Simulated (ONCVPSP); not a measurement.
## Building the ONCV potential for Eu (Z = 63) (LDA (Perdew-Zunger), scalar-relativistic).

The input file (ONCVPSP 4.0.1):

```
# ATOM AND REFERENCE CONFIGURATION
# atsym  z   nc   nv     iexc    psfile
  Eu 63.00    9    5        3      upf
#
#   n    l    f
    1    0    2.00
    2    0    2.00
    2    1    6.00
    3    0    2.00
    3    1    6.00
    3    2   10.00
    4    0    2.00
    4    1    6.00
    4    2   10.00
    4    3    7.00
    5    0    2.00
    5    1    6.00
    5    2    0.50
    6    0    1.50
#
# PSEUDOPOTENTIAL AND OPTIMIZATION
# lmax
    3
#
#   l,   rc,      ep,       ncon, nbas, qcut
    0    2.05    0.00    4    8    5.90
    1    2.60    0.00    4    7    4.70
    2    0.60    0.00    3    7   17.40
    3    0.75    0.00    3    6   16.00
#
# LOCAL POTENTIAL
# lloc, lpopt,  rc(5),   dvloc0
    4    3    0.55    0.00
#
# VANDERBILT-KLEINMAN-BYLANDER PROJECTORs
# l, nproj, debl
    0    2    1.10
    1    1    2.10
    2    2    2.70
    3    2    2.10
#
# MODEL CORE CHARGE
# icmod, fcfact, rcfact
    2    0.75    1.10
#
# LOG DERIVATIVE ANALYSIS
# epsh1, epsh2, depsh
   -3.00    5.00    0.02
#
# OUTPUT GRID
# rlmax, drl
    6.00    0.01
#
# TEST CONFIGURATIONS
# ncnf
    4
# nvcnf
#   n    l    f
    5
    4    3    7.00
    5    0    2.00
    5    1    6.00
    5    2    0.00
    6    0    2.00
#
    5
    4    3    7.00
    5    0    2.00
    5    1    6.00
    5    2    0.00
    6    0    1.00
#
    5
    4    3    7.00
    5    0    2.00
    5    1    6.00
    5    2    0.00
    6    0    0.00
#
    5
    4    3    7.00
    5    0    2.00
    5    1    5.00
    5    2    0.00
    6    0    2.00
#
```

Command:

```bash
oncvpsp.x < Eu.dat > Eu.out
```

The program printed (shortened: citation, most of the input echo, consistency checks and plot data are left out):

```
ONCVPSP  (Optimized Norm-Conservinng Vanderbilt PSeudopotential)
scalar-relativistic version 4.0.1

sratom123: lschfb convergence ERROR n,l,iter=   4   3   4
```

The run stopped because the all-electron bound-state solver failed for one shell.

The run took about 0.07 s on one core of a shared server CPU.
